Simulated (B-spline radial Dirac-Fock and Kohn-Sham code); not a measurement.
# Scattering functions of Rn²¹⁺

System: Rn²¹⁺ in the configuration 1s2 2s2 2p6 3s2 3p6 3d10 4s2 4p6 4d10 4f14 5s2 5p3.

Input file task.json (cfg lists n, l and occupation; rrms is the nuclear radius in fm):

```json
{"items": [{
  "Z": 86,
  "q": 21,
  "cfg": [[1, 0, 2], [2, 0, 2], [2, 1, 6], [3, 0, 2], [3, 1, 6], [3, 2, 10], [4, 0, 2], [4, 1, 6], [4, 2, 10], [4, 3, 14], [5, 0, 2], [5, 1, 3]],
  "A": 222,
  "rrms": 5.6915,
  "do": ["scatter"],
  "s": [0.0, 0.05, 0.07, 0.08, 0.1, 0.12, 0.14, 0.17, 0.21, 0.25, 0.3, 0.36, 0.44, 0.53, 0.64, 0.78, 0.94, 1.14, 1.37, 1.66, 2.01, 2.43],
  "pz": [0, 0.1, 0.14, 0.18, 0.25, 0.33, 0.45, 0.61, 0.82, 1.1, 1.5, 2.0, 2.7, 3.7, 5.0, 6.7, 9.1, 12.0, 17.0, 22.0, 30.0],
  "hv_scatter": [2000, 5000, 17479.3, 20000, 30000, 50000, 100000, 500000]
}]}
```

Launch: `python xray_run.py task.json out`

The computed values come from a radial atomic solver: Dirac-Fock orbitals of the configuration average with a finite nucleus. f₀ is the Fourier transform of the spherical electron density, S the Waller-Hartree incoherent function, and s = sin θ/λ.

| s (Å⁻¹) | f₀ | S |
| --- | --- | --- |
| 0 | 65.000 | 0.000 |
| 0.05 | 64.829 | 0.153 |
| 0.07 | 64.665 | 0.298 |
| 0.08 | 64.564 | 0.387 |
| 0.1 | 64.321 | 0.601 |
| 0.12 | 64.026 | 0.857 |
| 0.14 | 63.682 | 1.153 |
| 0.17 | 63.075 | 1.668 |
| 0.21 | 62.108 | 2.468 |
| 0.25 | 60.976 | 3.374 |
| 0.3 | 59.361 | 4.615 |
| 0.36 | 57.183 | 6.204 |
| 0.44 | 53.994 | 8.386 |
| 0.53 | 50.204 | 10.813 |
| 0.64 | 45.557 | 13.648 |
| 0.78 | 39.985 | 17.001 |
| 0.94 | 34.387 | 20.494 |
| 1.14 | 28.659 | 24.406 |
| 1.37 | 23.652 | 28.389 |
| 1.66 | 19.297 | 32.833 |
| 2.01 | 16.076 | 37.572 |
| 2.43 | 13.703 | 42.323 |

f₀ starts at the number of electrons, 65, and has fallen to half at s ≈ 1.01 Å⁻¹. The sum of ⟨r²⟩ over the electrons is 9.312 bohr².
